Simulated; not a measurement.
The numbers below are computed, except where a source is named.
Fractional charge and spin in the 7s shell of curium: the spin-up occupation runs from 0 to 1 and the spin-down occupation from 0 to 1; the fullest corner is Cm, [Rn] 5f(up 3.5, down 3.5) 6d(up 0.5, down 0.5) 7s(up 1, down 1). Code: a radial shooting solver on a logarithmic mesh with Libxc functionals. Model: scalar-relativistic Kohn-Sham, r2SCAN, spin-polarised, spherical densities, finite nucleus; meta-GGA in the generalised Kohn-Sham scheme; Fermi nuclear charge, rms radius of each element as measured or else 0.836 A^(1/3) + 0.57 fm. Energy (eV) minus the two flat planes that join the four corners (they meet along the diagonal where the two added fractions sum to one electron); zero is where a piecewise linear energy would lie.

\begin{tabular}{lrrrrr}
down \ up & 0 & 0.25 & 0.5 & 0.75 & 1 \\ \hline
0 & 0.000 & -0.456 & -0.609 & -0.458 & 0.000 \\
0.25 & -0.456 & -0.513 & -0.273 & 0.264 & -0.404 \\
0.5 & -0.609 & -0.273 & 0.355 & -0.233 & -0.536 \\
0.75 & -0.458 & 0.264 & -0.233 & -0.456 & -0.402 \\
1 & 0.000 & -0.404 & -0.536 & -0.402 & 0.000 \\
\end{tabular}

Corners above the fullest one (they belong to Cm+ and the next ion): (up 1, down 0) 6.764 eV, (up 0, down 1) 6.764 eV, (up 0, down 0) 19.519 eV. With half an added electron in each spin the energy lies 0.355 eV from the planes, and with half an added electron in spin up alone -0.609 eV. The planes are only a guide here: the flat-plane condition holds for ground states with one frontier orbital, while this shell lies below other occupied shells, so the corners above the fullest one are inner-hole states and not the ground states of those ions.

Run times: 15 timed runs behind this took 0.33 to 0.38 s of wall time each (median 0.35 s), on one thread (processor not recorded).
